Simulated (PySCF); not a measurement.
Computed with B3LYP-D3(BJ)/def2-TZVP // PBE0-D4/def2-SVP run with PySCF. Isolated molecules, 0 K electronic values unless said otherwise. One relaxed conformer stands for a flexible species; it need not be the lowest. B3LYP has the VWN-RPA correlation part, as in Gaussian. Delta-SCF ions had no search for a lower state. 

Reference species (SMILES): `C[O][Sn]([O]C)([O]C)[O]C` (neutral, multiplicity 1).

| Quantity | Result |
|---|---|
| HOMO–LUMO gap | 5.74 eV |
| S1 oscillator strength | 0.000 |
| vertical ionisation energy (Delta-SCF) | 9.47 eV |

After one change: the HOMO–LUMO gap increases by 0.40 eV; the S1 oscillator strength hardly moves; the vertical ionisation energy (Delta-SCF) drops by 0.47 eV.

**Question.** Name the change that produced these shifts. The new species is one of these.
A) `C[CH2][Sn]([CH2]C)([O]C)[O]C`
B) `C[CH2][Sn]([CH2]C)([CH2]C)[CH2]C`
C) `C[CH2][Sn]([O]C)([O]C)[O]C`

**Answer.** C, `C[CH2][Sn]([O]C)([O]C)[O]C`
